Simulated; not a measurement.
The gradient vanishes at this geometry of NbH5.

```xyz
6

Nb    -0.2670     0.0000     0.0000
H      0.5733     0.0000     1.5210
H      0.5733     0.0000    -1.5210
H      1.4387     0.0000     0.0000
H     -1.1592     1.5343     0.0000
H     -1.1592    -1.5343     0.0000
```
Charge 0, spin multiplicity 1.

Question: Minimum or saddle, according to CCSD(T)/def2-TZVP with def2 ECPs, restricted, no frozen orbitals?

Answer: First-order saddle, 174i cm⁻¹. Modes (cm⁻¹): 174i, 307, 542, 771, 796, 832, 843, 1826, 1834, 1894, 1896, 1932. The lowest imaginary mode moves mainly H2, H3. Stepping along it and relaxing lowers the energy by 2.90 kJ/mol: the bonds are kept, in a shape that is five-coordinate with largest angles of 122° and 122° (that point against this one: sorted bond angles differing by up to 28°), and the point group is then C4v (minimum). Frozen orbitals beyond the core potentials: 0.
